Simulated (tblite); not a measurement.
Species: C7H6NS (doublet state).
Bonds: S1–C2 (double), C2–C3, C3–C4, C4–C5 (aromatic), C5–C6 (aromatic), C6–N7 (aromatic), N7–C8 (aromatic), C8–C9 (aromatic), C4–C9 (aromatic). Hydrogens: H10 on C2; H11, H12 on C3; H13 on C6; H14 on C8; H15 on C9.
Bond orders are those of one Lewis drawing.

Computed with GFN2-xTB (tblite), gas phase: L-BFGS steps from a force-field or distance-geometry start until the largest atomic force falls under 0.01 eV/Å.

Step 15: E = -655.0890 eV
```
atom  x, y, z in Å  |  force x, y, z in eV/Å
S1      3.4543    0.1666    1.1458   -0.017   0.005   0.021
C2      2.2219    0.8751    0.3797   -0.005   0.009   0.008
C3      1.4852    0.2593   -0.7549    0.027   0.013  -0.008
C4      0.0394    0.0465   -0.3685   -0.019  -0.010  -0.033
C5     -0.9509    0.9288   -0.7142   -0.031  -0.002   0.010
C6     -2.2649    0.7331   -0.3912   -0.021   0.009   0.008
N7     -2.5969   -0.3432    0.3094    0.007   0.005  -0.002
C8     -1.6793   -1.2111    0.6771    0.002   0.001   0.006
C9     -0.3357   -1.0796    0.3691    0.004   0.000   0.012
H10     1.8742    1.8524    0.7031   -0.007  -0.012  -0.004
H11     1.5159    0.9378   -1.6103    0.013   0.022  -0.028
H12     1.9495   -0.6898   -1.0245   -0.004  -0.031   0.004
H13    -3.0687    1.3985   -0.6667    0.027   0.018   0.000
H14    -2.0452   -2.0559    1.2456    0.026  -0.011   0.004
H15     0.3967   -1.8105    0.6787   -0.001  -0.017   0.002
```

Step 16: E = -655.0893 eV
```
atom  x, y, z in Å  |  force x, y, z in eV/Å
S1      3.4509    0.1664    1.1478   -0.010   0.001   0.024
C2      2.2201    0.8751    0.3794   -0.002   0.005   0.003
C3      1.4853    0.2590   -0.7563    0.019   0.010  -0.008
C4      0.0394    0.0475   -0.3682   -0.004  -0.021  -0.042
C5     -0.9506    0.9302   -0.7133   -0.016  -0.012   0.011
C6     -2.2642    0.7333   -0.3902   -0.020   0.011   0.008
N7     -2.5966   -0.3428    0.3101    0.011  -0.006  -0.002
C8     -1.6789   -1.2109    0.6770    0.016   0.000   0.014
C9     -0.3352   -1.0791    0.3693    0.010   0.005   0.004
H10     1.8715    1.8515    0.7035   -0.010  -0.006  -0.007
H11     1.5167    0.9367   -1.6129    0.011   0.015  -0.015
H12     1.9492   -0.6913   -1.0248   -0.009  -0.015   0.008
H13    -3.0668    1.3984   -0.6665    0.000   0.035  -0.004
H14    -2.0435   -2.0560    1.2456    0.018  -0.014   0.005
H15     0.3983   -1.8102    0.6776   -0.016  -0.008   0.000
```

Step 17: E = -655.0895 eV
```
atom  x, y, z in Å  |  force x, y, z in eV/Å
S1      3.4474    0.1663    1.1501   -0.006  -0.002   0.026
C2      2.2185    0.8751    0.3792    0.000  -0.003  -0.004
C3      1.4858    0.2589   -0.7578    0.004   0.002  -0.010
C4      0.0393    0.0481   -0.3687    0.013  -0.023  -0.040
C5     -0.9507    0.9314   -0.7122    0.002  -0.019   0.007
C6     -2.2638    0.7337   -0.3891   -0.013   0.009   0.008
N7     -2.5962   -0.3426    0.3107    0.009  -0.014   0.002
C8     -1.6783   -1.2106    0.6771    0.025   0.000   0.018
C9     -0.3345   -1.0786    0.3695    0.014   0.007  -0.008
H10     1.8686    1.8507    0.7037   -0.013   0.002  -0.008
H11     1.5177    0.9359   -1.6156    0.011   0.003   0.000
H12     1.9486   -0.6929   -1.0249   -0.011   0.005   0.010
H13    -3.0650    1.3991   -0.6663   -0.024   0.045  -0.004
H14    -2.0414   -2.0563    1.2457    0.011  -0.013   0.005
H15     0.3995   -1.8101    0.6766   -0.025   0.000  -0.001
```

Step 18: E = -655.0898 eV
```
atom  x, y, z in Å  |  force x, y, z in eV/Å
S1      3.4430    0.1661    1.1535   -0.004  -0.003   0.025
C2      2.2165    0.8750    0.3789    0.002  -0.010  -0.010
C3      1.4865    0.2588   -0.7600   -0.013  -0.007  -0.010
C4      0.0395    0.0483   -0.3702    0.025  -0.019  -0.028
C5     -0.9508    0.9324   -0.7107    0.019  -0.021  -0.004
C6     -2.2637    0.7344   -0.3876   -0.002   0.005   0.006
N7     -2.5955   -0.3425    0.3115    0.004  -0.017   0.006
C8     -1.6771   -1.2103    0.6777    0.027   0.002   0.015
C9     -0.3334   -1.0778    0.3697    0.014   0.006  -0.021
H10     1.8648    1.8496    0.7038   -0.014   0.009  -0.011
H11     1.5192    0.9350   -1.6189    0.011  -0.009   0.016
H12     1.9478   -0.6949   -1.0248   -0.009   0.023   0.009
H13    -3.0632    1.4008   -0.6662   -0.039   0.044   0.003
H14    -2.0386   -2.0570    1.2459    0.006  -0.007   0.004
H15     0.4006   -1.8100    0.6753   -0.026   0.004   0.000
```

Task: Estimate the geometry and energy of step 19. (The exact step hangs on the optimiser's Hessian estimate; all steps are aligned on step 18, rigid shifts and turns removed.)

Result: E = -655.0900 eV, largest force 0.048 eV/Å
```
atom  x, y, z in Å  |  force x, y, z in eV/Å
S1      3.4383    0.1659    1.1575   -0.006  -0.003   0.020
C2      2.2144    0.8749    0.3784    0.001  -0.012  -0.009
C3      1.4871    0.2586   -0.7623   -0.021  -0.012  -0.005
C4      0.0400    0.0483   -0.3723    0.023  -0.009  -0.012
C5     -0.9507    0.9331   -0.7093    0.021  -0.016  -0.017
C6     -2.2637    0.7353   -0.3859    0.006   0.000   0.001
N7     -2.5945   -0.3426    0.3124    0.000  -0.010   0.009
C8     -1.6754   -1.2100    0.6785    0.018   0.006   0.007
C9     -0.3321   -1.0769    0.3695    0.009  -0.001  -0.028
H10     1.8607    1.8486    0.7037   -0.012   0.011  -0.015
H11     1.5209    0.9339   -1.6220    0.010  -0.015   0.024
H12     1.9468   -0.6966   -1.0246    0.000   0.030   0.004
H13    -3.0619    1.4032   -0.6659   -0.037   0.026   0.017
H14    -2.0356   -2.0578    1.2462    0.004   0.003   0.002
H15     0.4013   -1.8099    0.6741   -0.017   0.002   0.002
```

The energy changes by -0.0003 eV. The first-order estimate −F·Δx gives -0.0004 eV and the mean of the old and new forces, exact on a quadratic surface, -0.0003 eV. The step makes an angle of 72° with the force vector and moves no atom by more than 0.006 Å.

The cost below is that of the whole relaxation. The run took 0.47 s on one thread, Arm Neoverse V1 (aarch64), no GPU, shared host.
